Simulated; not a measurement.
Input file for C2H9AlOSi, SMILES `C[O][Al]([CH3])[SiH3]`:

```yaml
crystal:
  periodic: [false, false, false]
  atoms:
    - {symbol: C, position_ang: [-1.685690, 1.445780, 1.074322]}
    - {symbol: O, position_ang: [-0.816673, 0.363390, 1.223073]}
    - {symbol: Al, position_ang: [0.280218, -0.438648, 0.215599]}
    - {symbol: C, position_ang: [1.258194, -1.936874, 0.974931]}
    - {symbol: Si, position_ang: [0.536050, 0.372886, -2.093773]}
    - {symbol: H, position_ang: [-2.713412, 1.136941, 1.292986]}
    - {symbol: H, position_ang: [-1.419581, 2.243305, 1.776245]}
    - {symbol: H, position_ang: [-1.667143, 1.866460, 0.060463]}
    - {symbol: H, position_ang: [1.005251, -2.091106, 2.026366]}
    - {symbol: H, position_ang: [2.339169, -1.780618, 0.903092]}
    - {symbol: H, position_ang: [1.040711, -2.862913, 0.433182]}
    - {symbol: H, position_ang: [1.853237, 1.050238, -2.283100]}
    - {symbol: H, position_ang: [-0.515231, 1.351002, -2.497372]}
    - {symbol: H, position_ang: [0.491898, -0.748846, -3.077215]}
basis:
  gaussian: {orbitals: def2-SVP}
correlation: {method: ccsd_t}
```

```sh
$ dft run in.yaml --threads 4 --pin off --events-out ev --progress --plain --max-ram 10444MiB
```

Output of the program, abridged:

```
Functional definition: HF
1212 factors; integrals over basis functions are off by at most 1.6e-3 eV
mean field evaluation 1: about -18675.2181 eV, gradient 3.9e1 eV
mean field evaluation 2: about -18675.2246 eV, gradient 3.9e1 eV
mean field evaluation 4: about -18679.1187 eV, gradient 4.2e0 eV
mean field evaluation 8: about -18679.1809 eV, gradient 2.5e-4 eV
mean field -18679.18091000 eV, -686.4472372390 hartree, gradient 1.1e-6 eV, S^2 0.000000; 0 other end points of the search recorded, 0 dependent functions left out
13 core orbitals not correlated: weight in the atoms' cores, before any rotation towards them, 1.000 or more for the frozen orbitals, at most 0.000 for the correlated occupied ones
reference -18679.18091000 eV, -686.4472372390 hartree; 15, 15 occupied and 95, 95 virtual orbitals, 1212 factors
second order -17.34049042 eV of doubles, -0.00000000 eV of singles
cycle   1  -18.52344743 eV  change    -1.2e0 eV  update   1.1e-1
cycle   2  -19.06472346 eV  change   -5.4e-1 eV  update   3.3e-2
cycle   3  -19.19717908 eV  change   -1.3e-1 eV  update   1.9e-2
cycle   4  -19.19455446 eV  change    2.6e-3 eV  update   5.3e-3
cycle   5  -19.19276795 eV  change    1.8e-3 eV  update   2.4e-3
cycle   6  -19.19269291 eV  change    7.5e-5 eV  update   8.2e-4
cycle   7  -19.19238857 eV  change    3.0e-4 eV  update   3.1e-4
cycle   8  -19.19237928 eV  change    9.3e-6 eV  update   1.0e-4
cycle   9  -19.19242116 eV  change   -4.2e-5 eV  update   3.5e-5
cycle  10  -19.19241733 eV  change    3.8e-6 eV  update   1.2e-5
perturbative correction -0.49357444 eV, -0.0181385260 hartree
Total energy: -18698.86690177 eV, -687.1706840929 hartree
```

Hardware: 4 threads of an Intel Xeon Platinum 8259CL on a shared host. Wall time 6 s, peak host memory 0.68 GiB.

MP2 recovers 88.1 % of the CCSD(T) correlation energy and the triples give 2.5 %; T1 = 0.0132.
